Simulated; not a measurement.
Relaxation path of Ge(OH)4 (intended: SMILES [OH][Ge]([OH])([OH])[OH]) (bond O3-H7 stretched by 1.4 A). Calculation: B3LYP (VWN5)/def2-TZVP, restricted.

```xyz
9

O      0.3994     1.3154    -1.0608
Ge    -0.0324    -0.0690    -0.1303
O     -1.2057     0.2497     1.0903
O     -0.7167    -1.2346    -1.2005
O      1.4040    -0.6022     0.6472
H     -0.2324     1.5986    -1.7186
H     -0.3534     1.0906     3.1194
H     -1.4502    -1.7356    -0.8471
H      2.1872    -0.6127     0.1002
```
Charge 0, spin multiplicity 1.

Energy above the end point at the optimiser's evaluations (trial steps that it rejected included):

```tsv
evaluation	kcal/mol
1	143.25
2	121.55
3	93.74
4	56.59
5	14.39
6	17.05
7	5.93
8	1.75
9	0.03
10	0.00
11	0.00
```

Distances along the way (Å):

```json
[
 {"evaluation": "1", "O3–H7": "2.36", "Ge2–O5": "1.72", "Ge2–O3": "1.72"},
 {"evaluation": "3", "O3–H7": "1.75", "Ge2–O5": "1.75", "Ge2–O3": "1.78"},
 {"evaluation": "5", "O3–H7": "1.09", "Ge2–O5": "1.76", "Ge2–O3": "1.84"},
 {"evaluation": "7", "O3–H7": "1.01", "Ge2–O5": "1.76", "Ge2–O3": "1.81"},
 {"evaluation": "9", "O3–H7": "0.97", "Ge2–O5": "1.77", "Ge2–O3": "1.77"},
 {"evaluation": "11", "O3–H7": "0.96", "Ge2–O5": "1.77", "Ge2–O3": "1.77"}
]
```

Outcome: the intended bonds are there; minimum (S4).
